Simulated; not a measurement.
Values are calculated unless marked as measured or tabulated.
Fractional charge and spin in the 7s shell of nobelium: the spin-up occupation runs from 0 to 1 and the spin-down occupation from 0 to 1; the fullest corner is No, [Rn] 5f14 7s(up 1, down 1). Code: a radial shooting solver on a logarithmic mesh with Libxc functionals. Model: scalar-relativistic Kohn-Sham, PBE, spin-polarised, spherical densities, finite nucleus; Fermi nuclear charge, rms radius of each element as measured or else 0.836 A^(1/3) + 0.57 fm. Energy (eV) minus the two flat planes that join the four corners (they meet along the diagonal where the two added fractions sum to one electron); zero is where a piecewise linear energy would lie.

down \ up       0    0.25     0.5    0.75       1
0           0.000  -0.574  -0.761  -0.566   0.000
0.25       -0.574  -0.708  -0.468   0.140  -0.495
0.5        -0.761  -0.468   0.185  -0.408  -0.656
0.75       -0.566   0.140  -0.408  -0.614  -0.487
1           0.000  -0.495  -0.656  -0.487   0.000

Corners above the fullest one (they belong to No+ and the next ion): (up 1, down 0) 6.679 eV, (up 0, down 1) 6.679 eV, (up 0, down 0) 19.766 eV. With half an added electron in each spin the energy lies 0.185 eV from the planes (fractional-spin error, the static-correlation error of a stretched bond), and with half an added electron in spin up alone -0.761 eV (fractional-charge error). For a frontier s shell over closed shells the exact functional lies on the planes.

Time and hardware: 15 timed runs behind this needed 0.51 to 0.57 s of wall time each (median 0.54 s), on one thread of Intel Xeon Platinum 8259CL. The hosts were shared, so the times are rough.
